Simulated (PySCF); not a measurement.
## Relativistic effects on the NMR shieldings of `O=C=CCI`, C3H3IO

Bonds (- single, = double, # triple, : aromatic): O1=C2 1.158 Å, C2=C3 1.324 Å, C3-C4 1.473 Å, C4-I5 2.211 Å. C3 carries H6; C4 carries H7, H8.

Level of theory for the GIAO shieldings: PBE0/pcJ-1 (dyall-v2z on I), isolated molecule, finite nuclei, structure from PBE0-D3(BJ)/def2-SVP (PySCF 2.14.0).

Equivalent atoms are averaged.

Isotropic shieldings, without relativity:
| atoms | σ (ppm) |
| --- | --- |
| I5 | 3483 |
| O1 | -69.0 |
| C2 | -18.5 |
| C3 | 158.3 |
| C4 | 157.8 |
| H6 | 27.91 |
| H7/H8 | 27.40 |

(1) How do these values change with scalar relativity and with spin–orbit coupling?

(2) How much does spin–orbit coupling lower the total energy, and what happens to the HOMO–LUMO gap?

Results:

(1) 
```json
{"atoms": "I5", "place against the nearest atom past Zn": "itself", "scalar change": "-109", "spin change": "+1383", "σ, full (ppm)": "4757"}
{"atoms": "O1", "place against the nearest atom past Zn": "4 bonds away", "scalar change": "0.0", "spin change": "+1.6", "σ, full (ppm)": "-67.4"}
{"atoms": "C2", "place against the nearest atom past Zn": "3 bonds away", "scalar change": "0.0", "spin change": "+0.9", "σ, full (ppm)": "-17.6"}
{"atoms": "C3", "place against the nearest atom past Zn": "2 bonds away", "scalar change": "-0.6", "spin change": "+1.2", "σ, full (ppm)": "158.9"}
{"atoms": "C4", "place against the nearest atom past Zn": "bonded", "scalar change": "-3.4", "spin change": "+37.4", "σ, full (ppm)": "191.8"}
{"atoms": "H6", "place against the nearest atom past Zn": "3 bonds away", "scalar change": "-0.03", "spin change": "+0.10", "σ, full (ppm)": "27.98"}
{"atoms": "H7/H8", "place against the nearest atom past Zn": "2 bonds away", "scalar change": "-0.05", "spin change": "-0.05", "σ, full (ppm)": "27.30"}
```

Scalar change: spin-free X2C less non-relativistic. Spin change: spin–orbit X2C less spin-free X2C; at a heavy nucleus it also holds the spin-dependent field terms, which shield all compounds of the element alike (a few ppm at F already). Among H and C the largest spin change is at C4 (bonded): shielded by 37.4 ppm, so its chemical shift falls against a spin-free estimate.

(2) With screened-nuclear spin–orbit coupling the energy falls by 33.6 eV, nearly all of it in the cores of the heavy atoms; the gap goes from 5.25 to 5.11 eV.

Run times: 3 timed runs behind this (PBE0/pcJ-1 I:dyall-v2z NMR shielding; inputs of 8 atoms) took 48 s to 2.6 min of wall time each, on one thread of Intel Xeon Platinum 8488C. The hosts were shared with other jobs.
